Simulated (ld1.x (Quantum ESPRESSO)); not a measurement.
# revPBE PAW dataset for Ra (Z = 88), scalar-relativistic all-electron reference.

* Element: Ra (Z = 88)
* Generator: ld1.x (Quantum ESPRESSO) 7.5
* Type: PAW
* Functional: revPBE
* Relativity: scalar-relativistic
* Frozen core: [Xe] 4f14 5d10
* Valence charge: 10
* Reference configuration: 6s2 6p6 6d0 7s1 7p1
* Partial waves: 6s (bound): rcut 2.30, rcutus 3.05 bohr; 7s (bound): rcut 2.30, rcutus 3.05 bohr; 6p (bound): rcut 2.95, rcutus 3.20 bohr; 7p (bound): rcut 2.95, rcutus 3.20 bohr; 6d (bound, empty): rcut 4.00, rcutus 4.35 bohr; 6d channel at 1.2 Ry: rcut 4.00, rcutus 4.35 bohr
* Local potential: all-electron potential smoothed inside 2.40 bohr (lloc = -2)
* Core correction: Bessel-smoothed model core inside 1.75 bohr
* Augmentation charge: BESSEL, radius 1.95 bohr

All-electron outer shells of the reference configuration (revPBE, scalar-relativistic, ld1.x):

```csv
shell,level (eV),outermost node (bohr),outermost maximum (bohr)
5p,-161.03,0.43,0.77
5d,-70.61,0.46,0.88
6s,-36.35,0.86,1.53
6p,-17.92,0.98,1.84
7s,-3.95,1.99,4.05
6d,-2.14,1.22,2.89
7p,-1.60,2.54,5.67
```

Q: Does the generator finish with these settings?

A: Yes, a potential is produced and its reference levels are reproduced.

Q: Estimate the cutoffs (Ry, on a coarse ladder) from which the occupation-weighted sum of valence levels, in a spherical-Bessel basis at the reference potential, stays within 10 and 1 mRy of its value at 400 Ry.

A: 10 Ry and 15 Ry.

Q: What does a ghost test show?

A: No extra level below or beside the all-electron valence levels (s, p, d, f tested).

Q: Is the overlap operator S = 1 + Σ q|β⟩⟨β| positive definite (Bessel basis up to 400 Ry)?

A: Yes: its lowest eigenvalue is 0.04 (p channel).

Q: Tests: 6s2 6p6 6d0 7s2 7p0; 6s2 6p6 6d0 7s1 7p0; 6s2 6p6 6d0 7s0 7p0; 6s2 6p6 6d0.5 7s1.5 7p0; 6s2 6p6 6d1 7s1 7p0; 6s2 6p6 6d0 7s0 7p2; 6s1 6p6 6d0 7s2 7p0. Which has the largest error in its energy relative to the reference configuration, and how large is it?

A: 6s1 6p6 6d0 7s2 7p0, with +244 meV (all-electron minus pseudo) on +37.62 eV.

The calculation behind this took 3.5 s of wall time on one thread (processor not recorded).
